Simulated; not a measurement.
A structure relaxed at PBE-D4/def2-SVP, charge 0, singlet:

Cartesian coordinates in Å:
```
Ru -0.4039 -0.2619 -0.1746
C 1.7446 -0.6806 0.6531
C 2.0792 -1.1847 2.0249
C 1.5409 -1.4611 -0.5245
C 1.3248 -0.5698 -1.6453
C 1.4142 0.7689 -1.1572
C 1.6275 0.7118 0.2566
H 1.6365 -0.5452 2.8131
H 3.1795 -1.1882 2.1788
H 1.7149 -2.2188 2.1765
H 1.5622 -2.5573 -0.5720
H 1.1514 -0.8648 -2.6862
H 1.2734 1.6765 -1.7551
H 1.7511 1.5736 0.9243
C -1.2305 0.0184 1.4588
O -1.6709 0.1592 2.5321
C -1.6865 -1.5198 -0.6674
O -2.4701 -2.3317 -0.9612
C -1.5986 1.1153 -1.2043
C -2.6872 1.8791 -0.4690
O -1.3913 1.2971 -2.3883
H -3.2266 2.5492 -1.1676
H -3.3944 1.1648 -0.0013
H -2.2402 2.4699 0.3559
```

Problem. Give its formula, name or SMILES.

Solution. Ru(C5H4Me)(CO)2(COMe) (C10H10O3Ru).

Problem. Summarise the bond lengths by kind (pairs closer than 1.2 times the sum of covalent radii, bridged metal pairs left out).

Solution. 8 × C–Ru 1.85 to 2.34 Å; 7 × C–C 1.43 to 1.52 Å; 3 × C–O 1.17 to 1.22 Å; 10 × C–H 1.10 to 1.11 Å. The metal has 8 neighbours: C 2.34 Å, C 2.31 Å, C 2.29 Å, C 2.31 Å, C 2.29 Å, C 1.85 Å, C 1.86 Å, C 2.09 Å.

In the def2 sets Ru takes a core potential; there is no spin–orbit coupling. The relaxation made no stability test and no search for a lower SCF solution.

Run time: the PBE-D4/def2-SVP relaxation behind this (24 atoms in its input) took 16 s of wall time on one NVIDIA H100 GPU, with 2 threads of AMD EPYC 7R13. Command: `dft run in.yaml --threads 2 --pin off --events-out ev --progress --plain --max-ram 22528MiB --backend cuda --devices 0, --max-vram 18GiB`. The host and GPU were shared, so the time is rough. The program was a development build.
